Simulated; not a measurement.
Results of a calculation; reference values are marked as such.
Species: Mn V. Configuration: [Ar] 3d2.75 4p0.25 (fractional occupations, a model configuration). Code: a radial shooting solver on a logarithmic mesh with Libxc functionals. Model: non-relativistic Kohn-Sham, B86b exchange with PBE correlation, spin-polarised, spherical densities, point nucleus; open shells are filled with parallel spins first.

Radial electron density D(r) = 4 pi r^2 rho(r):

r (bohr),D(r) (e/bohr),spin D(r)
0.003883,1.650,-0.000101
0.004413,2.075,-0.000127
0.005016,2.601,-0.000159
0.005747,3.292,-0.000201
0.006531,4.089,-0.000249
0.007423,5.051,-0.000307
0.008505,6.282,-0.000380
0.009666,7.657,-0.000461
0.01099,9.261,-0.000553
0.01259,11.22,-0.000664
0.01431,13.31,-0.000777
0.01626,15.60,-0.000895
0.01863,18.21,-0.00102
0.02117,20.74,-0.00112
0.02406,23.24,-0.00119
0.02757,25.69,-0.00122
0.03133,27.63,-0.00116
0.03561,29.05,-0.000997
0.0408,29.82,-0.000662
0.04637,29.76,-0.000145
0.0527,28.96,0.000635
0.06038,27.47,0.00186
0.06862,25.78,0.00356
0.07799,24.24,0.00611
0.08936,23.27,0.0104
0.1016,23.38,0.0170
0.1154,24.65,0.0281
0.1322,27.07,0.0480
0.1503,29.79,0.0794
0.1708,32.10,0.130
0.1957,33.13,0.215
0.2224,32.07,0.335
0.2528,28.93,0.507
0.2896,23.91,0.757
0.3292,18.73,1.06
0.3741,14.38,1.42
0.4286,11.69,1.85
0.4872,11.24,2.27
0.5537,12.24,2.63
0.6344,13.68,2.87
0.721,14.28,2.93
0.8195,13.54,2.79
0.9388,11.36,2.45
1.067,8.586,2.02
1.213,5.805,1.55
1.389,3.406,1.09
1.579,1.871,0.746
1.795,0.9661,0.499
2.056,0.4772,0.326
2.337,0.2614,0.219
2.656,0.1524,0.143
3.043,0.08489,0.0834
3.459,0.04420,0.0440
3.931,0.01950,0.0195
4.504,0.006471,0.00647
5.119,0.001768,0.00177
5.818,0.0003623,0.000362

D(r) has 3 maxima, at r = 0.0431, 0.196, 0.721 bohr, and minima at 0.0945, 0.472 bohr, inside which lie 2.13, 10.57 electrons.

The run behind this took 0.16 s of wall time on one thread (processor not recorded).
